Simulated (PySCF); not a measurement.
# Spin states and ions at one geometry of Ra(HCOO)2

PySCF 2.14.0, RKS TPSS, Ra CRENBL with ECP78, O def2-SVP, C def2-SVP, H def2-SVP; non-relativistic Hamiltonian with scalar-relativistic core potentials where named; density fitting; no spin-orbit coupling; singlets restricted, open shells unrestricted. The geometry is relaxed for charge 0, singlet, vacuum:

```xyz
9

Ra    0.0000    0.0000    0.0000
O     0.7980    0.7980    2.4640
O    -0.7980   -0.7980    2.4640
C     0.0000    0.0000    3.0533
H     0.0000    0.0000    4.1732
O     0.7980   -0.7980   -2.4640
O    -0.7980    0.7980   -2.4640
C     0.0000    0.0000   -3.0533
H     0.0000    0.0000   -4.1732
```

Energies count from the relaxed state; an electron taken off or put on is at rest in vacuum. Charges and spins are Mulliken's.

| state | energy (eV) | spin squared | charge on Ra1 (e) | spin on Ra1 (e) | dipole about the centre of mass (D) |
| --- | --- | --- | --- | --- | --- |
| charge 0, singlet, vacuum | 0.00 | 0.00 | 1.19 | 0.00 | 0.00 |
| charge 0, triplet, vacuum | 4.34 | 2.00 | 0.49 | 1.02 | 0.00 |
| charge -1, doublet, vacuum | -0.16 | 0.75 | 0.26 | 0.98 | 0.00 |

Question: What does the state charge +1, doublet, vacuum give?

Answer: energy (eV) 8.34, spin squared 0.75, charge on Ra1 (e) 1.40, spin on Ra1 (e) 0.02, dipole about the centre of mass (D) 0.01.

With an electron taken off (doublet) the charges change, summed by element, by Ra +0.21 e, O +0.45 e, C +0.06 e, H +0.27 e. The vertical ionisation energy is 8.34 eV, against −ε(HOMO) = 5.71 eV of the relaxed state. The level lies 2.6 eV too high, as is usual for semilocal functionals and global hybrids, which keep a self-interaction error.

With an electron put on (doublet) the charges change, summed by element, by Ra -0.93 e, O +0.06 e, C -0.02 e, H -0.11 e. The vertical electron affinity is 0.16 eV, against −ε(LUMO) = 1.77 eV of the relaxed state. The basis has no diffuse functions, which an added electron needs. The added electron's level lies above zero.

Open shells may have lower solutions than those found.

No frequency check is given that shows the relaxed geometry to be a minimum.

Timing: 5 timed runs behind this (inputs of 9 atoms) needed 5.3 to 30 s of wall time each (median 6.5 s), on 4 threads of Arm Neoverse V1. The hosts were shared with other jobs, which can slow a run.
